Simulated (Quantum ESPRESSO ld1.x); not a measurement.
Question: The aim is neutral radon in [Rn]. This ld1.x (Quantum ESPRESSO 7.5) run was made with `OMP_NUM_THREADS=1 ld1.x < ld1.in > ld1.out`. Can the result be used? Name any fault.

```
 &input
    zed=86.0,
    iswitch=1,
    rel=1,
    lsd=1,
    dft='BLYP',
    config='[Rn]',
    verbosity='high',
    prefix='ld1',
    max_out_wfc=37,
    file_charge='ld1.rho',
 /
```

Output (excerpt):

```
     Program LD1 v.7.5 starts

     --------------------------- All-electron run ----------------------------

     scalar relativistic calculation

     atomic number is 86.00
     dft =BLYP   lsd =1 sic =0 latt =0  beta=0.20 tr2=1.0E-14
     Exchange-correlation= BLYP
                           (   1   3   1   3   0   0   0)
     mesh =2133 r(mesh) =  99.64887 a.u. xmin = -8.00 dx = 0.00800
     1 Ry =  13.60569312 eV, c = 137.03599908

     n l     nl                  e(Ry)          e(Ha)          e(eV)
     1 0     1S 1( 1.00)   -7251.470015779   -3625.735007889 -98661.2757253
     2 0     2S 1( 1.00)   -1320.443771534    -660.221885767 -17965.5527417
     2 1     2P 1( 3.00)   -1119.178673983    -559.589336992 -15227.2015880
     3 0     3S 1( 1.00)    -323.808606322    -161.904303161  -4405.6405282
     3 1     3P 1( 3.00)    -266.929638879    -133.464819440  -3631.7627520
     4 0     4S 1( 1.00)     -77.162763357     -38.581381678  -1049.8528788
     4 1     4P 1( 3.00)     -58.549501121     -29.274750560   -796.6065448
     3 2     3D 1( 5.00)    -212.565495146    -106.282747573  -2892.1008955
     5 0     5S 1( 1.00)     -14.806232706      -7.403116353   -201.4490585
     5 1     5P 1( 3.00)      -9.371941670      -4.685970835   -127.5117623
     4 2     4D 1( 5.00)     -38.144827722     -19.072413861   -518.9868202
     6 0     6S 1( 1.00)      -1.597079900      -0.798539950    -21.7293790
     5 2     5D 1( 5.00)      -3.381564844      -1.690782422    -46.0085335
     4 3     4F 1( 7.00)     -15.903782789      -7.951891395   -216.3819881
     6 1     6P 1( 3.00)      -0.552617753      -0.276308876     -7.5187476
     1 0     1S 2( 1.00)   -7251.470015779   -3625.735007889 -98661.2757253
     2 0     2S 2( 1.00)   -1320.443771534    -660.221885767 -17965.5527417
     2 1     2P 2( 3.00)   -1119.178673983    -559.589336992 -15227.2015880
     3 0     3S 2( 1.00)    -323.808606322    -161.904303161  -4405.6405282
     3 1     3P 2( 3.00)    -266.929638879    -133.464819440  -3631.7627520
     4 0     4S 2( 1.00)     -77.162763357     -38.581381678  -1049.8528788
     4 1     4P 2( 3.00)     -58.549501121     -29.274750560   -796.6065448
     3 2     3D 2( 5.00)    -212.565495146    -106.282747573  -2892.1008955
     5 0     5S 2( 1.00)     -14.806232706      -7.403116353   -201.4490585
     5 1     5P 2( 3.00)      -9.371941670      -4.685970835   -127.5117623
     4 2     4D 2( 5.00)     -38.144827722     -19.072413861   -518.9868202
     6 0     6S 2( 1.00)      -1.597079900      -0.798539950    -21.7293790
     5 2     5D 2( 5.00)      -3.381564844      -1.690782422    -46.0085335
     4 3     4F 2( 7.00)     -15.903782789      -7.951891395   -216.3819881
     6 1     6P 2( 3.00)      -0.552617753      -0.276308876     -7.5187476

     final scf error:  3.0E-15 reached in  33 iterations

     Etot =  -47080.805079 Ry,  -23540.402539 Ha, -640566.985885 eV
     Total magnetization:    0.00 Bohr mag.

     Ekin =   54077.636392 Ry,   27038.818196 Ha,  735763.725572 eV
     Encl = -118254.906166 Ry,  -59127.453083 Ha,-1608939.963581 eV
     Eh   =   17903.130094 Ry,    8951.565047 Ha,  243584.494006 eV
     Exc  =    -806.665400 Ry,    -403.332700 Ha,  -10975.241882 eV
```

Answer: No (silently wrong). The line at issue: dft='BLYP'. The run ends normally, but in this build (ld1.x 7.5) Etot and Exc of a spin-polarised run lack the gradient corrections of exchange and correlation and come out near their LSDA values (nitrogen, PBE: -54.132 hartree against -54.536 from two other codes). The eigenvalues and orbitals are those of the GGA; the energies must not be used. The sound input gives -23544.399 hartree.

Run times: of two timed runs behind this, the shorter took 0.98 s of wall time and the longer 1.1 s, on one thread of Intel Xeon at 2.6 GHz. The hosts were shared with other jobs.
